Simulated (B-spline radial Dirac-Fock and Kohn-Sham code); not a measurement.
**Electron momentum distribution of Md⁺: Compton profiles**

System: Md⁺, configuration 1s2 2s2 2p6 3s2 3p6 3d10 4s2 4p6 4d10 4f14 5s2 5p6 5d10 5f11 6s2 6p6 6d2 7s1 (an excited configuration).

Method: the impulse approximation on configuration-average Dirac-Fock orbitals. Computed with a B-spline atomic structure program. pz is in atomic units of momentum; subshell profiles are per electron, for a selection of subshells; open shells are spread over both j values by their weights.

```
  pz   J total   J 2p1/2   J 5d5/2   J 6d5/2   J 7s1/2
   0     11.56    0.0109     0.122     0.459      1.39
 0.1     11.44    0.0109     0.122     0.459      1.28
0.15     11.30    0.0109     0.122     0.459      1.15
0.21     11.08    0.0109     0.122     0.458     0.966
0.31     10.68    0.0109     0.122     0.456     0.634
0.46     10.12    0.0109     0.122     0.439     0.264
0.67     9.453    0.0109     0.122     0.374    0.0819
0.97     8.459    0.0109     0.122     0.236    0.0661
 1.4     7.084    0.0109     0.121    0.0892    0.0341
 2.1     5.741    0.0109     0.112    0.0133   0.00553
   3     4.606    0.0109    0.0842   0.00458   0.00421
 4.4     3.063    0.0109    0.0348   0.00322   0.00114
 6.5     1.990    0.0109   0.00695  0.000576  0.000504
 9.5     1.317    0.0108   0.00523  0.000327  0.000144
  14    0.7073    0.0106   0.00140  9.70e-05  6.32e-05
  20    0.3615   0.00990  0.000427  2.64e-05  1.66e-05
  30    0.1488   0.00786  0.000276  1.74e-05  6.07e-06
  43   0.06051   0.00489  6.29e-05  4.00e-06  2.12e-06
  63   0.02145   0.00200  5.97e-06    < 1e-6    < 1e-6
  93  0.007479  0.000538    < 1e-6    < 1e-6    < 1e-6
 140  0.002377  0.000103    < 1e-6    < 1e-6    < 1e-6
```

J(0) = 11.56. The 6p3/2 subshell gives the largest part, 13 %.

Mean momentum ⟨p⟩ by subshell (a.u.): 1s1/2 135, 2s1/2 47.9, 2p1/2 61.5, 2p3/2 46.2, 3s1/2 23.2, 3p1/2 27.6, 3p3/2 23.0, 3d3/2 27.6, 3d5/2 26.4, 4s1/2 12.5, 4p1/2 14.1, 4p3/2 12.2, 4d3/2 13.8, 4d5/2 13.3, 4f5/2 14.8, 4f7/2 14.5, 5s1/2 6.49, 5p1/2 7.01, 5p3/2 6.11, 5d3/2 6.31, 5d5/2 6.06, 5f5/2 5.19, 5f7/2 5.04, 6s1/2 2.77, 6p1/2 2.83, 6p3/2 2.28, 6d3/2 1.63, 6d5/2 1.53, 7s1/2 0.801.
